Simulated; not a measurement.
The numbers below are computed, except where a source is named.
Radius at which the density falls to 0.001 e/bohr^3 (bohr) across the periodic table, ions of charge +4 in their NIST ground configurations, period by period with the f blocks last; some elements are not shown. Code: a radial shooting solver on a logarithmic mesh with Libxc functionals. Model: scalar-relativistic Kohn-Sham, LDA (Slater exchange, Perdew-Wang correlation), spin-polarised, spherical densities, finite nucleus; open shells are filled with parallel spins first (spin-orbit coupling, left out, can overturn this in heavy ions); Fermi nuclear charge, rms radius of each element as measured or else 0.836 A^(1/3) + 0.57 fm.

C 1.06  N 2.15  O 2.13  F 2.07  Ne 2.00
Mg 1.89  Al 1.84  Si 1.79  P 2.74  S 2.80  Cl 2.82  Ar 2.77
K 2.71  Ca 2.65  Sc 2.59  Ti 2.52  V 2.53  Cr 2.53  Mn 2.51  Fe 2.49  Co 2.46  Ni 2.45  Cu 2.43  Zn 2.40  Ga 2.38  Ge 2.35  As 2.82  Se 2.92  Br 3.03  Kr 3.04
Rb 3.02  Sr 2.99  Zr 2.89  Nb 2.99  Mo 3.03  Tc 3.02  Ru 2.99  Rh 2.96  Pd 2.93  Ag 2.89  Cd 2.85  In 2.81  Sn 2.77  Sb 3.12  Te 3.23  I 3.38  Xe 3.41
Cs 3.40  Ba 3.38  Lu 2.90  Hf 2.88  Ta 3.05  W 3.14  Re 3.16  Os 3.16  Ir 3.14  Pt 3.13  Au 3.10  Hg 3.07  Tl 3.04  Pb 3.00  Bi 3.19  Po 3.27  At 3.47  Rn 3.54
Fr 3.55  Ra 3.55  Lr 3.07  Rf 3.04  Db 3.25  Sg 3.35  Bh 3.39  Hs 3.40
La 3.35  Ce 3.30  Pr 3.26  Nd 3.22  Pm 3.19  Sm 3.15  Eu 3.12  Gd 3.09  Tb 3.06  Dy 3.03  Ho 3.00  Er 2.97  Tm 2.95  Yb 2.92
Ac 3.53  Th 3.49  Pa 3.46  U 3.43  Np 3.39  Pu 3.35  Am 3.31  Cm 3.28  Bk 3.24  Cf 3.21  Es 3.18  Fm 3.15  Md 3.12  No 3.09

Cost: 101 timed runs behind this needed 0.06 to 5.2 s of wall time each (median 0.29 s), on one thread (processor not recorded).
